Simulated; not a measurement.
Relaxation of Mo(O)F4 (multiplicity 1). Method: PBE0/def2-TZVP with def2 ECPs, unrestricted.

Input:
```yaml
crystal:
  periodic: [false, false, false]
  atoms:
    - { symbol: Mo, position_ang: [0.076, -0.0393, 0.0739] }
    - { symbol: O, position_ang: [1.1656, -0.6606, 1.0787] }
    - { symbol: F, position_ang: [-1.1351, 0.6335, -1.0481] }
    - { symbol: F, position_ang: [0.0757, 1.5797, 0.8219] }
    - { symbol: F, position_ang: [1.0179, -0.3275, -1.4055] }
    - { symbol: F, position_ang: [-1.2001, -1.1858, 0.4792] }
basis:
  gaussian: { orbitals: def2-TZVP }
hamiltonian:
  xc: pbe0
magnetization:
  spin_polarized: true
  initial_magnetization: 0
relax:
  f_tol: 0.004
  max_steps: 150
  escape_saddle: false
```

Output:

```
[...]
integrals: 0.11 GiB planned
1153 factors; their error is unknown
mean field: 1.32 GiB planned
mean field evaluation 1: about -14752.5291 eV, gradient 7.1e1 eV
mean field evaluation 2: about -14542.0074 eV, gradient 2.3e2 eV
mean field evaluation 4: about -14765.0241 eV, gradient 2.9e1 eV
mean field evaluation 8: about -14767.7201 eV, gradient 1.6e-1 eV
mean field evaluation 16: about -14767.8474 eV, gradient 1.6e-3 eV
mean field -14767.84738928 eV, -542.7083815495 hartree, gradient 5.9e-5 eV, S^2 0.000000; 0 other end points of the search recorded, 0 dependent functions left out
the calculation of the forces begins
reference -14767.84743158 eV, -542.7083831041 hartree; 29, 29 occupied and 166, 166 virtual orbitals, 1153 factors
relax step   1: F+E_penalty+E_count = -14767.84738928 eV  Δ(F+E_penalty+E_count) = +0.000e0 eV  max|allowed force component| = 3.546e0 eV/Å  Δτ_max = 0.0000 Å  (38 SCF iters, accepted)
these checks for a lower state are left out or cut short: starts, cluster_reference, orbital_swaps, neighbouring_geometries, increment
integrals: 0.11 GiB planned
1153 factors; their error is unknown
mean field: 1.31 GiB planned
mean field -14768.34498321 eV, -542.7266677893 hartree, gradient 1.9e-5 eV, S^2 0.000000; 0 other end points of the search recorded, 0 dependent functions left out
the calculation of the forces begins
reference -14768.34502619 eV, -542.7266693688 hartree; 29, 29 occupied and 166, 166 virtual orbitals, 1153 factors
relax step   2: F+E_penalty+E_count = -14768.34498321 eV  Δ(F+E_penalty+E_count) = -4.976e-1 eV  max|allowed force component| = 4.750e-1 eV/Å  Δτ_max = 0.1068 Å  (46 SCF iters, accepted)
these checks for a lower state are left out or cut short: starts, cluster_reference, orbital_swaps, neighbouring_geometries, increment
integrals: 0.11 GiB planned
1153 factors; their error is unknown
mean field: 1.31 GiB planned
mean field evaluation 32: about -14768.3544 eV, gradient 8.8e-5 eV
mean field -14768.35439655 eV, -542.7270137232 hartree, gradient 1.8e-5 eV, S^2 0.000000; 0 other end points of the search recorded, 0 dependent functions left out
the calculation of the forces begins
reference -14768.35443971 eV, -542.7270153093 hartree; 29, 29 occupied and 166, 166 virtual orbitals, 1153 factors
relax step   3: F+E_penalty+E_count = -14768.35439655 eV  Δ(F+E_penalty+E_count) = -9.413e-3 eV  max|allowed force component| = 1.767e-1 eV/Å  Δτ_max = 0.0177 Å  (42 SCF iters, accepted)
these checks for a lower state are left out or cut short: starts, cluster_reference, orbital_swaps, neighbouring_geometries, increment
integrals: 0.11 GiB planned
1153 factors; their error is unknown
mean field: 1.31 GiB planned
mean field -14768.35503969 eV, -542.7270373582 hartree, gradient 1.8e-5 eV, S^2 0.000000; 0 other end points of the search recorded, 0 dependent functions left out
the calculation of the forces begins
reference -14768.35508291 eV, -542.7270389463 hartree; 29, 29 occupied and 166, 166 virtual orbitals, 1153 factors
relax step   4: F+E_penalty+E_count = -14768.35503969 eV  Δ(F+E_penalty+E_count) = -6.431e-4 eV  max|allowed force component| = 5.219e-3 eV/Å  Δτ_max = 0.0047 Å  (43 SCF iters, accepted)
these checks for a lower state are left out or cut short: starts, cluster_reference, orbital_swaps, neighbouring_geometries, increment
integrals: 0.11 GiB planned
1153 factors; their error is unknown
mean field: 1.31 GiB planned
mean field -14768.35504130 eV, -542.7270374171 hartree, gradient 2.3e-5 eV, S^2 0.000000; 0 other end points of the search recorded, 0 dependent functions left out
the calculation of the forces begins
reference -14768.35508451 eV, -542.7270390051 hartree; 29, 29 occupied and 166, 166 virtual orbitals, 1153 factors
relax step   5: F+E_penalty+E_count = -14768.35504130 eV  Δ(F+E_penalty+E_count) = -1.605e-6 eV  max|allowed force component| = 1.230e-3 eV/Å  Δτ_max = 0.0007 Å  (34 SCF iters, accepted)
integrals: 0.11 GiB planned
1153 factors; their error is unknown
mean field: 1.31 GiB planned
mean field evaluation 64: about -14768.3550 eV, gradient 1.2e-2 eV
mean field -14768.35504130 eV, -542.7270374171 hartree, gradient 2.3e-5 eV, S^2 0.000000; 1 other end points of the search recorded, 0 dependent functions left out
the calculation of the forces begins
reference -14768.35508451 eV, -542.7270390051 hartree; 29, 29 occupied and 166, 166 virtual orbitals, 1153 factors
Total energy: -14768.35508451 eV, -542.7270390051 hartree
Atom 0 at     0.071888    -0.040751     0.066230 Å, force     0.001122    -0.000330     0.001230 eV/Å
Atom 1 at     1.204229    -0.684131     1.108067 Å, force    -0.000039    -0.000061    -0.000043 eV/Å
Atom 2 at    -1.220921     0.692915    -1.123940 Å, force     0.000030    -0.000031     0.000018 eV/Å
Atom 3 at     0.090807     1.592302     0.840519 Å, force    -0.000361     0.000498    -0.000225 eV/Å
Atom 4 at     1.069350    -0.335164    -1.412053 Å, force    -0.000124     0.000069    -0.000719 eV/Å
Atom 5 at    -1.215353    -1.225171     0.521279 Å, force    -0.000627    -0.000145    -0.000260 eV/Å
Dipole moment:     0.170051    -0.096281     0.156715 e Å
```

Vibrations at the relaxed geometry, end of the output:

```
mean field -14768.35501516 eV, -542.7270364567 hartree, gradient 1.3e-6 eV, S^2 0.000000; 0 other end points of the search recorded, 0 dependent functions left out
the calculation of the forces begins
reference -14768.35505838 eV, -542.7270380449 hartree; 29, 29 occupied and 166, 166 virtual orbitals, 1153 factors
Total energy: -14768.35507169 eV, -542.7270385340 hartree
Atom 0 at     0.071888    -0.040751     0.066230 Å, force     0.000727    -0.000669     0.000661 eV/Å
Atom 1 at     1.204229    -0.684131     1.108067 Å, force    -0.000042     0.000153     0.000071 eV/Å
Atom 2 at    -1.220921     0.692915    -1.123940 Å, force     0.000137    -0.000005     0.000160 eV/Å
Atom 3 at     0.090807     1.592302     0.840519 Å, force    -0.000211     0.000673     0.000017 eV/Å
Atom 4 at     1.069350    -0.335164    -1.412054 Å, force    -0.000003     0.000050    -0.000738 eV/Å
Atom 5 at    -1.215353    -1.225171     0.521279 Å, force    -0.000607    -0.000202    -0.000171 eV/Å
Dipole moment:     0.170048    -0.096281     0.156711 e Å
Vibrations: 58.27 59.12 228.40 228.41 314.10 344.78 344.94 616.50 731.31 753.79 753.81 1070.98 cm⁻¹, zero-point energy 0.341230 eV
```

Outcome: the intended bonds are there, in a shape that is trigonal bipyramidal, trans F/O (C3v); a local minimum, reached from a start of that shape. Gas-phase MoOF4 is known to be square pyramidal (C4v, O at the apex), a shape this run did not try. Spin–orbit coupling is left out, which matters for heavy atoms. No other multiplicity that converged ends lower. <S²> = 0.00. Bonds are judged by distance (1.2 times the sum of covalent radii, 1.32 for bridging hydrogen, 1.5 where pieces are held stiffly; atoms across a flat four-ring of two O, N, S or halogen bridges, and doubly bridged s-block atoms, are not joined).
